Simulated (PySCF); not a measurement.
From one molecule to another.

First species: C5H4ClFN2.
Structure used (GFN2-xTB), in Å, numbered top down from 1:
```
atom  x, y, z in Å
C1    -1.856   -0.720   -0.002
C2    -0.424   -0.318    0.003
N3     0.493   -1.277    0.047
C4     1.763   -0.932    0.052
N5     2.232    0.303    0.017
C6     1.339    1.264   -0.027
F7     1.806    2.509   -0.063
C8    -0.034    1.027   -0.036
Cl9   -1.178    2.311   -0.091
H10   -1.926   -1.802    0.035
H11   -2.367   -0.288    0.857
H12   -2.345   -0.348   -0.900
H13    2.492   -1.728    0.090
```

Second species: C5H9NO.
SMILES: `C[C@@H]1CCNC1=O`

Levels: PBE0/def2-SVPD for HOMO energy, LUMO energy, HOMO–LUMO gap and static isotropic polarisability; TDDFT PBE0/def2-SVPD for lowest singlet excitation; TDA PBE0/def2-SVPD for lowest triplet excitation (Tamm–Dancoff). Geometries: GFN2-xTB. Each structure is a single optimised conformer of the isolated species, non-relativistic unless stated. Electronic properties by PySCF.

Q: Which of the two has the higher HOMO–LUMO gap, and by how much?

A: The second: 7.64 eV against 6.49 eV, a difference of 1.15 eV.

Q: Which has the higher LUMO energy?

A: The second: 0.49 eV against -1.54 eV, a difference of 2.03 eV.

Q: Which has the higher T1 energy?

A: The second: 5.25 eV against 4.17 eV, a difference of 1.08 eV.

Q: Which has the higher HOMO energy?

A: The second: -7.15 eV against -8.03 eV, a difference of 0.88 eV.

Q: Which of the two has the higher static isotropic polarisability, and by how much?

A: The first: 83.9 au against 67.9 au, a difference of 16.0 au.

Q: Which of the two has the higher S1 energy, and by how much?

A: The second: 5.73 eV against 4.74 eV, a difference of 0.99 eV.

On the first: No computed singlet falls in the visible range (750 to 380 nm, 1.65 to 3.26 eV); S1 lies 1.48 eV above its blue end. The polarisability is 12.43 Å³ as a volume (1 au = 0.148185 Å³), or 1.13 au for each of the 74 electrons.

On the second: The 6 singlets span 5.73 to 7.48 eV, and their oscillator strengths add up to 0.17. The polarisability is 10.06 Å³ as a volume (1 au = 0.148185 Å³), or 1.26 au for each of the 54 electrons.

Timing: of two timed runs behind this (TDDFT PBE0/def2-SVPD; inputs of 13 to 16 atoms), the shorter took 31 s of wall time and the longer 32 s, on one thread of Arm Neoverse V1 or Arm Neoverse V2. The hosts were shared, so the times are rough.
